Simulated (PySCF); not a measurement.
C$_{4}$H$_{9}$O$_{2}$, charge -1, triplet, at a GFN2-xTB geometry of the parent state (a state made from the parent by changing its charge; the spin is typed, not shown lowest) (a gas-phase anion, which may not be bound at this level); HF/3-21G run with PySCF.

Input for PySCF:
```python
from pyscf import gto, scf

mol = gto.M(
    atom='''
C     2.426646   -0.552570   -0.305083
O     1.065414   -0.361209   -0.502036
C     0.393389    0.001569    0.691070
C    -1.140330    0.400465    0.452006
C    -1.743610   -0.743191   -0.438975
O    -1.332773    1.607458    0.036562
H     2.920938    0.361736    0.062492
H     2.865493   -0.832607   -1.265557
H     2.625230   -1.356174    0.426927
H     0.889974    0.873960    1.142484
H     0.464089   -0.840373    1.408856
H    -1.578095    0.195584    1.516670
H    -2.815435   -0.582301   -0.546118
H    -1.281033   -0.702345   -1.421079
H    -1.568859   -1.725110    0.005006
''',
    basis='3-21g',
    charge=-1,
    spin=2,
    verbose=4,
)

mf = scf.ROHF(mol)
mf.kernel()
```

The log (banner, timings and long lists left out):

```
PySCF version 2.14.0

[INPUT] verbose = 4
[INPUT] num. atoms = 15
[INPUT] num. electrons = 50
[INPUT] charge = -1
[INPUT] spin (= nelec alpha-beta = 2S) = 2
[INPUT] symmetry False subgroup None
[INPUT] Mole.unit = angstrom
[INPUT] Symbol           X                Y                Z      unit          X                Y                Z       unit  Magmom
[...]
nuclear repulsion = 250.103853626522
number of shells = 48
number of NR pGTOs = 117
number of NR cGTOs = 72
basis = 3-21g
ecp = {}

******** <class 'pyscf.scf.rohf.ROHF'> ********
method = ROHF
initial guess = minao
damping factor = 0
level_shift factor = 0
DIIS = <class 'pyscf.scf.diis.CDIIS'>
diis_start_cycle = 1
diis_space = 8
diis_damp = 0
SCF conv_tol = 1e-09
SCF conv_tol_grad = None
SCF max_cycles = 50
direct_scf = True
direct_scf_tol = 1e-13
num. doubly occ = 24  num. singly occ = 2
Set gradient conv threshold to 3.16228e-05
init E= -305.345581654219
[...]
cycle= 1 E= -304.153605490501  delta_E= 1.19  |g|= 0.818  |ddm|= 5.26
[...]
cycle= 2 E= -304.253266896498  delta_E= -0.0997  |g|= 0.818  |ddm|=  2.5
[...]
cycle= 3 E= -304.390294997488  delta_E= -0.137  |g|= 0.115  |ddm|= 0.839
[...]
cycle= 4 E= -304.409951779249  delta_E= -0.0197  |g|= 0.119  |ddm|= 0.68
[...]
cycle= 5 E= -304.417011115977  delta_E= -0.00706  |g|= 0.0576  |ddm|= 0.374
[...]
cycle= 6 E= -304.419596441058  delta_E= -0.00259  |g|= 0.0143  |ddm|= 0.35
[...]
cycle= 7 E= -304.419846856822  delta_E= -0.00025  |g|= 0.00637  |ddm|= 0.181
[...]
cycle= 8 E= -304.419946385355  delta_E= -9.95e-05  |g|= 0.00414  |ddm|= 0.0956
[...]
cycle= 9 E= -304.420046533494  delta_E= -0.0001  |g|= 0.0036  |ddm|= 0.124
[...]
cycle= 10 E= -304.420139881708  delta_E= -9.33e-05  |g|= 0.00293  |ddm|= 0.123
[...]
cycle= 11 E= -304.420212658947  delta_E= -7.28e-05  |g|= 0.00255  |ddm|= 0.0914
[...]
cycle= 12 E= -304.420282556335  delta_E= -6.99e-05  |g|= 0.00243  |ddm|= 0.0721
[...]
cycle= 13 E= -304.420352702029  delta_E= -7.01e-05  |g|= 0.00232  |ddm|= 0.059
[...]
cycle= 14 E= -304.420510090781  delta_E= -0.000157  |g|= 0.00224  |ddm|= 0.115
[...]
cycle= 15 E= -304.420671251586  delta_E= -0.000161  |g|= 0.00219  |ddm|= 0.117
[...]
cycle= 16 E= -304.420739034525  delta_E= -6.78e-05  |g|= 0.00203  |ddm|= 0.0448
[...]
cycle= 17 E= -304.421067146063  delta_E= -0.000328  |g|= 0.00414  |ddm|= 0.268
[...]
cycle= 18 E= -304.421080184478  delta_E= -1.3e-05  |g|= 0.00261  |ddm|= 0.0103
[...]
[...]
[...]
cycle= 22 E= -304.421459015746  delta_E= -6.54e-05  |g|= 0.00775  |ddm|= 0.082
[...]
cycle= 23 E= -304.421547000102  delta_E= -8.8e-05  |g|= 0.00549  |ddm|= 0.111
[...]
cycle= 24 E= -304.421566149975  delta_E= -1.91e-05  |g|= 0.00304  |ddm|= 0.0223
[...]
cycle= 25 E= -304.421548195181  delta_E= 1.8e-05  |g|= 0.00169  |ddm|= 0.0182
[...]
cycle= 26 E= -304.42172894507  delta_E= -0.000181  |g|= 0.0059  |ddm|= 0.314
[...]
cycle= 27 E= -304.421598734674  delta_E= 0.00013  |g|= 0.0018  |ddm|= 0.237
[...]
cycle= 28 E= -304.421671323527  delta_E= -7.26e-05  |g|= 0.00481  |ddm|= 0.138
[...]
cycle= 29 E= -304.421668037975  delta_E= 3.29e-06  |g|= 0.0016  |ddm|= 0.0318
[...]
cycle= 30 E= -304.421573446457  delta_E= 9.46e-05  |g|= 0.00155  |ddm|= 0.162
[...]
cycle= 31 E= -304.42151010668  delta_E= 6.33e-05  |g|= 0.00154  |ddm|= 0.106
[...]
cycle= 32 E= -304.421581034307  delta_E= -7.09e-05  |g|= 0.00159  |ddm|= 0.121
[...]
cycle= 33 E= -304.421396555013  delta_E= 0.000184  |g|= 0.00165  |ddm|= 0.314
[...]
cycle= 34 E= -304.421713174054  delta_E= -0.000317  |g|= 0.0278  |ddm|= 1.93
[...]
cycle= 35 E= -304.422021570051  delta_E= -0.000308  |g|= 0.015  |ddm|= 0.467
[...]
cycle= 36 E= -304.4218547763  delta_E= 0.000167  |g|= 0.0142  |ddm|= 0.39
[...]
cycle= 37 E= -304.421722718049  delta_E= 0.000132  |g|= 0.00817  |ddm|= 0.489
[...]
cycle= 38 E= -304.42153114669  delta_E= 0.000192  |g|= 0.00935  |ddm|= 0.335
[...]
cycle= 39 E= -304.421745786501  delta_E= -0.000215  |g|= 0.0122  |ddm|= 0.499
[...]
cycle= 40 E= -304.421803523028  delta_E= -5.77e-05  |g|= 0.0125  |ddm|= 0.132
[...]
cycle= 41 E= -304.421290891665  delta_E= 0.000513  |g|= 0.00632  |ddm|= 1.06
[...]
cycle= 42 E= -304.42163907542  delta_E= -0.000348  |g|= 0.00284  |ddm|= 0.578
[...]
cycle= 43 E= -304.421873227421  delta_E= -0.000234  |g|= 0.0164  |ddm|= 0.829
[...]
cycle= 44 E= -304.421842631708  delta_E= 3.06e-05  |g|= 0.014  |ddm|= 0.192
[...]
cycle= 45 E= -304.421838478028  delta_E= 4.15e-06  |g|= 0.0156  |ddm|= 0.0729
[...]
cycle= 46 E= -304.421833033511  delta_E= 5.44e-06  |g|= 0.0162  |ddm|= 0.0223
[...]
cycle= 47 E= -304.421752858524  delta_E= 8.02e-05  |g|= 0.0148  |ddm|= 0.236
[...]
cycle= 48 E= -304.421882464625  delta_E= -0.00013  |g|= 0.00565  |ddm|= 0.0639
[...]
cycle= 49 E= -304.422032243532  delta_E= -0.00015  |g|= 0.0116  |ddm|= 0.46
[...]
cycle= 50 E= -304.421662812973  delta_E= 0.000369  |g|= 0.00157  |ddm|= 0.845
SCF not converged.
SCF energy = -304.421662812973
```

Convergence was not reached.
